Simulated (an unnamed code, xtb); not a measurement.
**Relative energy of two structures of CH7BN2Si2**

Structure X: a singlet given by its coordinates. Structure Y: a singlet given by its coordinates. Both are isolated molecules in the gas phase, relaxed with PBE0-D3(BJ)/def2-SVP.

X (Å):

```xyz
13

C     1.0874    1.4778    2.5750
B     2.1902    0.1515    2.7793
N    -0.1239    0.3314    0.5746
N     1.8244    1.5738    3.5290
Si    1.5458   -0.1986    0.8413
Si   -0.4677    1.7283    1.5157
H     3.3226    0.2153    2.3360
H     1.8371   -0.8028    3.4338
H     1.6604   -1.6717    0.6228
H     2.4602    0.4988   -0.1185
H    -0.6892    0.0033   -0.2012
H    -1.6893    1.6709    2.3672
H    -0.3916    3.0599    0.8484
```

Close contacts (Å): C1–B2 1.74, C1–N4 1.21, C1–Si6 1.90, B2–N4 1.65, B2–Si5 2.07, N3–Si5 1.77, N3–Si6 1.72, B2–H7 1.22, B2–H8 1.21, N3–H11 1.01, Si5–H9 1.49, Si5–H10 1.50, Si6–H12 1.49, Si6–H13 1.49.

Y (Å):

| atom | x (Å) | y (Å) | z (Å) |
| --- | --- | --- | --- |
| C | 1.0695 | -1.6002 | 0.4058 |
| B | 1.1077 | 0.3674 | 3.0123 |
| N | 0.5898 | -2.5450 | -0.0672 |
| N | 1.1681 | 1.3760 | 0.4019 |
| Si | 1.8157 | -0.0627 | 1.1667 |
| Si | 0.1683 | 1.9696 | 1.6667 |
| H | 2.0323 | 0.5180 | 3.7867 |
| H | 0.1503 | -0.2362 | 3.4359 |
| H | 3.2826 | -0.2253 | 0.9681 |
| H | 1.2232 | 1.6985 | -0.5582 |
| H | 0.8215 | 1.6543 | 3.1395 |
| H | -1.2499 | 1.5314 | 1.7224 |
| H | 0.2509 | 3.4455 | 1.8749 |

Close contacts (Å): C1–N3 1.16, C1–Si5 1.87, B2–Si5 2.02, B2–Si6 2.29, N4–Si5 1.75, N4–Si6 1.72, Si5–Si6 2.66, B2–H7 1.22, B2–H8 1.21, B2–H11 1.32, N4–H10 1.01, Si5–H9 1.49, Si6–H11 1.64, Si6–H12 1.49, Si6–H13 1.49.

Which of the two would you expect CCSD(T)/def2-SVP + ΔMP2/def2-TZVPP electronic energies to favour?

Structure Y; the calculation gives E(Y) − E(X) = −7.8 kcal/mol.

The same difference at several levels:

```
                             level              geometry  E(Y) − E(X) (kcal/mol)  departure from the last row (kcal/mol)  job, with rough time for the two
              PBE0-D3(BJ)/def2-SVP  PBE0-D3(BJ)/def2-SVP                      −2.2                                    +5.6             optimisation, 7.2 min
                       HF/def2-SVP  PBE0-D3(BJ)/def2-SVP                     −13.0                                    −5.2           part of the CCSD(T) run
                      MP2/def2-SVP  PBE0-D3(BJ)/def2-SVP                      −6.2                                    +1.6           part of the CCSD(T) run
                  CCSD(T)/def2-SVP  PBE0-D3(BJ)/def2-SVP                      −7.5                                    +0.4                      single point
CCSD(T)/def2-SVP + ΔMP2/def2-TZVPP  PBE0-D3(BJ)/def2-SVP                      −7.8                                                     single point, 2.6 min
```

The levels shown agree on the order. The largest departure from CCSD(T)/def2-SVP + ΔMP2/def2-TZVPP is that of PBE0-D3(BJ)/def2-SVP, 5.6 kcal/mol. Levels run at GFN2-xTB geometries aren't shown. The last row adds to CCSD(T) the change of the MP2 difference between the two basis sets, here −0.4 kcal/mol.

With thermal terms from frequencies at re-optimised GFN2-xTB minima (ideal gas, soft modes damped towards free rotors, one conformer each, 298.15 K, 1 atm): the zero-point term adds −0.9 kcal/mol; ΔH is −8.4 and ΔG −9.4 kcal/mol.

The correlated steps freeze 14 core orbitals. Codes used: unnamed code, xtb 6.7.1; the last row on 2 threads of Intel(R) Xeon(R) Processor @ 2.50GHz (Skylake/Cascade Lake) on a shared host.

Wall-clock times with 13 atoms in the input: unnamed code (10 runs), 1.3 s to 4.5 min each. They ran on 2 threads of Intel Xeon at 2.5 GHz (Skylake/Cascade Lake). Each time covers all that its run computed. The machines were shared with other jobs. The unnamed code was a development build.
